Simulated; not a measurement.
Results of a calculation; reference values are marked as such.
Problem. These are the eigenvalues of the occupied orbitals of an atom or ion with whole-number occupations (hartree). Code: a radial shooting solver on a logarithmic mesh with Libxc functionals. Model: Dirac Kohn-Sham, PBE, spin-unpolarised, spherical densities, finite nucleus; Fermi nuclear charge, rms radius of each element as measured or else 0.836 A^(1/3) + 0.57 fm.

| orbital | eigenvalue |
|---|---|
| 1s1/2 | -3923.239 |
| 2s1/2 | -723.5494 |
| 2p1/2 | -697.5002 |
| 2p3/2 | -578.0846 |
| 3s1/2 | -180.3898 |
| 3p1/2 | -168.4322 |
| 3p3/2 | -141.1663 |
| 3d3/2 | -121.7865 |
| 3d5/2 | -116.1603 |
| 4s1/2 | -44.80281 |
| 4p1/2 | -39.44763 |
| 4p3/2 | -32.46366 |
| 4d3/2 | -23.81047 |
| 4d5/2 | -22.51544 |
| 4f5/2 | -11.17747 |
| 4f7/2 | -10.85131 |
| 5s1/2 | -9.59418 |
| 5p1/2 | -7.57572 |
| 5p3/2 | -6.00995 |
| 5d3/2 | -3.05828 |
| 5d5/2 | -2.83153 |
| 6s1/2 | -1.47559 |
| 6p1/2 | -0.91684 |
| 6p3/2 | -0.67111 |
| 7s1/2 | -0.14308 |
| 6d3/2 | -0.08857 |

Which element is it, and in what charge state? The configuration may be excited. Open shells, if any, fill j = l - 1/2 first.

Solution. Z = 89, actinium, charge 0: Ac in [Rn] 6d1 7s2. The list shows which subshells hold electrons but not how many an open one holds; the 1s level, -3923.2 hartree, gives Z - s = 88.6 by -(Z - s)^2/2, which with screening and relativity narrows Z to a few neighbours, and the depths of the outer levels then fix element, charge and occupations together.

Time and hardware: the calculation behind this took 0.1 s (wall time) on one thread (processor not recorded).
